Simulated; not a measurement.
Reactions of CH9AlBNSi (`BC[SiH2][NH][AlH2]`).

Gas-phase electronic energies from the program, PBE0-D4/def2-TZVP geometries. CBS: MP2 limit from def2 TZ/QZ plus the TZ coupled-cluster correction, frozen cores. def2 core potentials past Kr. For I outer-core shells are correlated without core-valence functions, which leaves a few kJ/mol of doubt a bond. One conformer a species, not always the lowest. Close contacts that the SMILES don't draw, and that count in the energies: Al···F 2.01 Å in `FC[SiH2][NH][AlH2]`; I···B 2.50 Å in `BCI`.

```tsv
reaction	MP2/CBS(def2) (eV)	CCSD/CBS(def2) (eV)
`BC[SiH2][NH][AlH2]` + `N[SiH2]F` → `B[SiH2]N` + `FC[SiH2][NH][AlH2]`	3.30	3.09
`BC[SiH2][NH][AlH2]` + `OC(=S)O[SiH3]` → `[AlH2][NH][SiH2]O[SiH3]` + `BCC(O)=S`	-0.84	-0.86
`BC[SiH2][NH][AlH2]` + `[CH3][AlH][S][SiH3]` → `BC[SiH2]S[SiH3]` + `[CH3][AlH][NH][AlH2]`	0.19	0.25
`BC[SiH2][NH][AlH2]` + `N=C(F)S` → `B/N=C(/F)S` + `C[SiH2][NH][AlH2]`	-0.98	-0.95
`BC[SiH2][NH][AlH2]` + `[CH3][AlH][CH2]F` → `BC[SiH2]CF` + `[CH3][AlH][NH][AlH2]`	-0.52	-0.50
`BC[SiH2][NH][AlH2]` + `FI` → `F[SiH2][NH][AlH2]` + `BCI`	-3.11	-2.90
`BC[SiH2][NH][AlH2]` + `FCSC[SiH3]` → `FC[SiH2][NH][AlH2]` + `BCSC[SiH3]`	0.30	0.26
`BC[SiH2][NH][AlH2]` + `B[SiH2]O` → `B[SiH](B)O` + `C[SiH2][NH][AlH2]`	0.47	0.39
`BC[SiH2][NH][AlH2]` + `OCF` → `BC[SiH2]F` + `OC[NH][AlH2]`	-0.86	-0.83
`BC[SiH2][NH][AlH2]` + `C=C=NCS` → `BC[SiH2]N=C=C` + `[AlH2][NH]CS`	-0.01	0.01
```

**Question.** Give the CCSD(T)/CBS values in the same order. (Best estimate.)

**Answer.** The calculation gave: 3.09, -0.83, 0.22, -0.95, -0.51, -2.91, 0.27, 0.39, -0.82, 0.02 eV.

Largest T1 diagnostic: 0.016, for `BCC(O)=S`.

Wall-clock times of runs on species here (2 to 14 atoms): PBE0-D4/def2-TZVP relaxation (28 runs), 4.7 s to 1.8 min each; PBE0-D4/def2-TZVP vibrational analysis (17 runs), 11 s to 3.6 min each. They ran on 2 to 4 threads of various AMD EPYC, Arm Neoverse and Intel Xeon processors (where recorded). Some hosts were shared with other jobs. The program was a development build.
